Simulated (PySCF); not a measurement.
Someone meant to run CASSCF(4,6)/STO-3G run with PySCF on C$_{2}$H$_{7}$GeNO, singlet, at a GFN2-xTB geometry.

PySCF was given this input:
```python
from pyscf import gto, scf, mcscf
import numpy

mol = gto.Mole()
mol.atom = '''
    Ge    0.02042964    0.62844520    0.66966333
    O     0.84236598    1.58649269   -0.61592341
    H     1.12523944    2.47374397   -0.41139984
    N    -0.23290906   -0.87346429   -0.33425422
    C    -0.88875430   -2.02267271    0.24507778
    C     0.14795195   -1.09788505   -1.70551429
    H    -1.80164009   -2.27610780   -0.30652776
    H    -0.23219736   -2.90051607    0.23156835
    H    -1.15604826   -1.80244754    1.28023294
    H     0.84267383   -1.94158677   -1.78765941
    H    -0.72841373   -1.31652410   -2.32631947
    H     0.63288742   -0.20115319   -2.07933534
'''
mol.basis = 'sto-3g'
mol.verbose = 4
mol.build()

mf = scf.RHF(mol)
mf.kernel()
mc = mcscf.CASSCF(mf, 4, 6)
mc.fix_spin_(ss=0.0)
mc.kernel()
occ = numpy.linalg.eigvalsh(mc.fcisolver.make_rdm1(mc.ci, mc.ncas, mc.nelecas))[::-1]
ss = mc.fcisolver.spin_square(mc.ci, mc.ncas, mc.nelecas)[0]
print('natural occupations', occ.round(4), ' <S^2>', round(ss, 4))
```

It wrote (shortened):

```
PySCF version 2.14.0

[INPUT] verbose = 4
[INPUT] num. atoms = 12
[INPUT] num. electrons = 66
[INPUT] charge = 0
[INPUT] spin (= nelec alpha-beta = 2S) = 0
[INPUT] symmetry False subgroup None
[INPUT] Mole.unit = angstrom
[INPUT] Symbol           X                Y                Z      unit          X                Y                Z       unit  Magmom
[...]
nuclear repulsion = 365.206672691624
number of shells = 27
number of NR pGTOs = 135
number of NR cGTOs = 45
basis = sto-3g
ecp = {}

******** <class 'pyscf.scf.hf.RHF'> ********
method = RHF
initial guess = minao
damping factor = 0
level_shift factor = 0
DIIS = <class 'pyscf.scf.diis.CDIIS'>
diis_start_cycle = 1
diis_space = 8
diis_damp = 0
SCF conv_tol = 1e-09
SCF conv_tol_grad = None
SCF max_cycles = 50
direct_scf = True
direct_scf_tol = 1e-13
Set gradient conv threshold to 3.16228e-05
Initial guess from minao.
init E= -2256.06753494193
[...]
cycle= 1 E= -2258.0769896579  delta_E= -2.01  |g|= 0.58  |ddm|= 4.15
[...]
cycle= 2 E= -2258.21652970609  delta_E= -0.14  |g|= 0.195  |ddm|= 1.13
[...]
cycle= 3 E= -2258.23049318274  delta_E= -0.014  |g|= 0.0557  |ddm|= 0.342
[...]
cycle= 4 E= -2258.23258487066  delta_E= -0.00209  |g|= 0.0206  |ddm|= 0.131
[...]
cycle= 5 E= -2258.23291524635  delta_E= -0.00033  |g|= 0.00653  |ddm|= 0.0568
[...]
cycle= 6 E= -2258.23296918965  delta_E= -5.39e-05  |g|= 0.00241  |ddm|= 0.0249
[...]
cycle= 7 E= -2258.23297514272  delta_E= -5.95e-06  |g|= 0.000441  |ddm|= 0.00999
[...]
cycle= 8 E= -2258.23297530925  delta_E= -1.67e-07  |g|= 0.000124  |ddm|= 0.00134
[...]
cycle= 9 E= -2258.2329753268  delta_E= -1.75e-08  |g|= 3.22e-05  |ddm|= 0.000473
[...]
cycle= 10 E= -2258.23297532808  delta_E= -1.29e-09  |g|= 9.28e-06  |ddm|= 0.000112
[...]
cycle= 11 E= -2258.2329753282  delta_E= -1.14e-10  |g|= 1.24e-06  |ddm|= 3.84e-05
[...]
Extra cycle  E= -2258.23297532819  delta_E= 8.19e-12  |g|= 5.52e-07  |ddm|= 2.71e-06
converged SCF energy = -2258.23297532819

******** <class 'pyscf.mcscf.mc1step.CASSCF'> ********
CAS (3e+3e, 4o), ncore = 30, nvir = 11
max_cycle_macro = 50
max_cycle_micro = 4
conv_tol = 1e-07
conv_tol_grad = None
orbital rotation max_stepsize = 0.02
orbital rotation threshold for CI restart = 0.01
augmented hessian ah_max_cycle = 30
augmented hessian ah_conv_tol = 1e-12
augmented hessian ah_linear dependence = 1e-14
augmented hessian ah_level shift = 1e-08
augmented hessian ah_start_tol = 2.5
augmented hessian ah_start_cycle = 3
augmented hessian ah_grad_trust_region = 3
[...]
CASCI E = -2258.24187990259  S^2 = 0.0000000
[...]
macro iter   4 (  6 JK    2 micro), CASSCF E = -2258.24726060454  dE = -2.17888430e-04  S^2 = 0.0000000
               |grad[o]|=0.00332  |grad[c]|=0.00519  |ddm|=0.00288  |maxRot[o]|= 0.05
macro iter   5 ( 15 JK    4 micro), CASSCF E = -2258.24721223977  dE =  4.83647718e-05  S^2 = 0.0000000
               |grad[o]|=0.00183  |grad[c]|=0.00957  |ddm|=0.00403  |maxRot[o]|= 0.11
macro iter   6 ( 21 JK    4 micro), CASSCF E = -2258.24722032253  dE = -8.08276218e-06  S^2 = 0.0000000
               |grad[o]|=0.00122  |grad[c]|=0.000319  |ddm|=0.000648  |maxRot[o]|=0.00573
macro iter   7 (  7 JK    2 micro), CASSCF E = -2258.24726321038  dE = -4.28878502e-05  S^2 = 0.0000000
               |grad[o]|=0.000931  |grad[c]|=0.000444  |ddm|=0.00181  |maxRot[o]|=0.0383
macro iter   8 (  7 JK    2 micro), CASSCF E = -2258.24729872748  dE = -3.55170951e-05  S^2 = 0.0000000
               |grad[o]|=0.000641  |grad[c]|=0.00147  |ddm|=0.00214  |maxRot[o]|=0.0518
macro iter   9 (  6 JK    2 micro), CASSCF E = -2258.24731213734  dE = -1.34098564e-05  S^2 = 0.0000000
               |grad[o]|=0.000409  |grad[c]|=0.00145  |ddm|=0.00119  |maxRot[o]|=0.043
macro iter  10 (  9 JK    3 micro), CASSCF E = -2258.24729927243  dE =  1.28649058e-05  S^2 = 0.0000000
               |grad[o]|=0.000224  |grad[c]|=0.00165  |ddm|=0.00038  |maxRot[o]|=0.0464
macro iter  11 (  7 JK    2 micro), CASSCF E = -2258.24730633416  dE = -7.06172614e-06  S^2 = 0.0000000
               |grad[o]|=0.000256  |grad[c]|=0.000272  |ddm|=0.000342  |maxRot[o]|=0.0195
macro iter  12 (  7 JK    2 micro), CASSCF E = -2258.24731357465  dE = -7.24049869e-06  S^2 = 0.0000000
               |grad[o]|=0.000185  |grad[c]|=0.00105  |ddm|=0.000735  |maxRot[o]|=0.0369
macro iter  13 (  3 JK    1 micro), CASSCF E = -2258.24731433129  dE = -7.56638656e-07  S^2 = 0.0000000
               |grad[o]|=7.9e-05  |grad[c]|=0.000201  |ddm|=0.00015  |maxRot[o]|=0.0145
macro iter  14 (  3 JK    1 micro), CASSCF E = -2258.24731434856  dE = -1.72690306e-08  S^2 = 0.0000000
               |grad[o]|=2.91e-05  |grad[c]|=1.85e-05  |ddm|=2.61e-05  |maxRot[o]|=0.00252
1-step CASSCF converged in  14 macro (136 JK  35 micro) steps
CASSCF canonicalization
Density matrix diagonal elements [1.99505983 1.98777953 1.97719341 0.03996724]
CASSCF energy = -2258.24731434856
CASCI E = -2258.24731434856  E(CI) = -6.47075605508917  S^2 = 0.0000000
natural occupations [1.9968 1.9883 1.9772 0.0377]  <S^2> 0.0
```

Task: Why isn't this the intended calculation, and what should change?

Result: The numbers of orbitals and electrons are swapped; PySCF takes orbitals first. The run ends without an error, but with the wrong result: -2258.24731 Eh against -2258.26614 Eh for the correct input (11.82 kcal/mol). Mend: CASSCF(mf, 6, 4).
```diff
 mf.kernel()
-mc = mcscf.CASSCF(mf, 4, 6)
+mc = mcscf.CASSCF(mf, 6, 4)
 mc.fix_spin_(ss=0.0)
```
